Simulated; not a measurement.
Species: No IV. Configuration: [Rn] 5f13.

All-electron calculation, Dirac Kohn-Sham, OLYP, spin-unpolarised, spherical densities, point nucleus; open shells fill j = l - 1/2 first. Program: a radial shooting solver on a logarithmic mesh with Libxc functionals.

Energy parts (hartree):
total: -36821.5920
kinetic: 48545.9502
electron-nucleus: -98189.8390
Hartree: 13417.0836
exchange-correlation: -594.7868

Orbitals (lengths in bohr, moments of r in powers of bohr; <r^-3> diverges for s and p1/2):
[
 {"orbital": "1s1/2", "occ.": "2", "eigenvalue (hartree)": "-5513.014", "<r^-3>": "-"},
 {"orbital": "2s1/2", "occ.": "2", "eigenvalue (hartree)": "-1073.694", "<r^-3>": "-"},
 {"orbital": "2p1/2", "occ.": "2", "eigenvalue (hartree)": "-1037.830", "<r^-3>": "-"},
 {"orbital": "2p3/2", "occ.": "4", "eigenvalue (hartree)": "-799.0379", "<r^-3>": "51750"},
 {"orbital": "3s1/2", "occ.": "2", "eigenvalue (hartree)": "-280.3697", "<r^-3>": "-"},
 {"orbital": "3p1/2", "occ.": "2", "eigenvalue (hartree)": "-264.2529", "<r^-3>": "-"},
 {"orbital": "3p3/2", "occ.": "4", "eigenvalue (hartree)": "-207.7305", "<r^-3>": "13450"},
 {"orbital": "3d3/2", "occ.": "4", "eigenvalue (hartree)": "-183.6663", "<r^-3>": "2420"},
 {"orbital": "3d5/2", "occ.": "6", "eigenvalue (hartree)": "-172.9990", "<r^-3>": "1740"},
 {"orbital": "4s1/2", "occ.": "2", "eigenvalue (hartree)": "-76.27681", "<r^-3>": "-"},
 {"orbital": "4p1/2", "occ.": "2", "eigenvalue (hartree)": "-68.83913", "<r^-3>": "-"},
 {"orbital": "4p3/2", "occ.": "4", "eigenvalue (hartree)": "-53.34378", "<r^-3>": "3758"},
 {"orbital": "4d3/2", "occ.": "4", "eigenvalue (hartree)": "-41.98604", "<r^-3>": "649.5"},
 {"orbital": "4d5/2", "occ.": "6", "eigenvalue (hartree)": "-39.27301", "<r^-3>": "452.3"},
 {"orbital": "4f5/2", "occ.": "6", "eigenvalue (hartree)": "-24.29117", "<r^-3>": "118.6"},
 {"orbital": "4f7/2", "occ.": "8", "eigenvalue (hartree)": "-23.52764", "<r^-3>": "109.3"},
 {"orbital": "5s1/2", "occ.": "2", "eigenvalue (hartree)": "-18.50961", "<r^-3>": "-"},
 {"orbital": "5p1/2", "occ.": "2", "eigenvalue (hartree)": "-15.41602", "<r^-3>": "-"},
 {"orbital": "5p3/2", "occ.": "4", "eigenvalue (hartree)": "-11.32421", "<r^-3>": "984.6"},
 {"orbital": "5d3/2", "occ.": "4", "eigenvalue (hartree)": "-6.89416", "<r^-3>": "147.1"},
 {"orbital": "5d5/2", "occ.": "6", "eigenvalue (hartree)": "-6.29390", "<r^-3>": "100.2"},
 {"orbital": "5f5/2", "occ.": "6", "eigenvalue (hartree)": "-1.39510", "<r^-3>": "14.92"},
 {"orbital": "5f7/2", "occ.": "7", "eigenvalue (hartree)": "-1.30386", "<r^-3>": "13.29"},
 {"orbital": "6s1/2", "occ.": "2", "eigenvalue (hartree)": "-3.45929", "<r^-3>": "-"},
 {"orbital": "6p1/2", "occ.": "2", "eigenvalue (hartree)": "-2.51938", "<r^-3>": "-"},
 {"orbital": "6p3/2", "occ.": "4", "eigenvalue (hartree)": "-1.86127", "<r^-3>": "147.3"}
]

The highest occupied level is 5f7/2 at -35.480 eV. The density falls to 0.001 e/bohr^3 at r = 3.27 bohr. For comparison, the ionisation energy in NIST's Atomic Spectra Database is 41.5 eV (semi-empirical). In exact Kohn-Sham theory the highest level is minus the ionisation energy, but local and semilocal functionals leave it too shallow, through self-interaction and a potential that decays too fast; potentials with the right tail come closer.

Beside tabulated values, note that spin-unpolarised runs miss the spin-polarisation part of the exchange energy of open shells.

The calculation behind this took 0.22 s on one thread of Intel Xeon Platinum 8375C. The host was shared, so the time is rough.
